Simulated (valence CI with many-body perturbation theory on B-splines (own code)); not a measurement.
## Which ion has this spectrum?

A relativistic CI+MBPT calculation for an atom or ion with 31 electrons gives these levels (× 10³ cm⁻¹):

```
  J  Parity       E     g
1/2     odd    0.00  0.64
1/2    even  1794.0  2.00
3/2     odd   10731  1.32
3/2    even   12291  1.60
5/2    even   12433  1.32
3/2    even   12597  1.02
1/2    even   12622  1.31
3/2    even   13419  0.79
3/2     odd   14390  1.30
3/2     odd   14843  0.51
5/2     odd   14986  1.00
1/2     odd   15186  0.43
5/2    even   15197  1.19
3/2     odd   15228  1.22
```

The energies are calculated, and their last digits are not significant.

Question: Which is it?
A. Ts86+
B. Og87+
C. Mc84+
D. Lv85+

Answer: B. Og87+, ground level (4s^2 4p1/2) J=1/2.

Cost: the run behind this needed 52 s of wall time on one thread of Intel Xeon Platinum 8488C (Sapphire Rapids). The host was shared, so the time is rough.
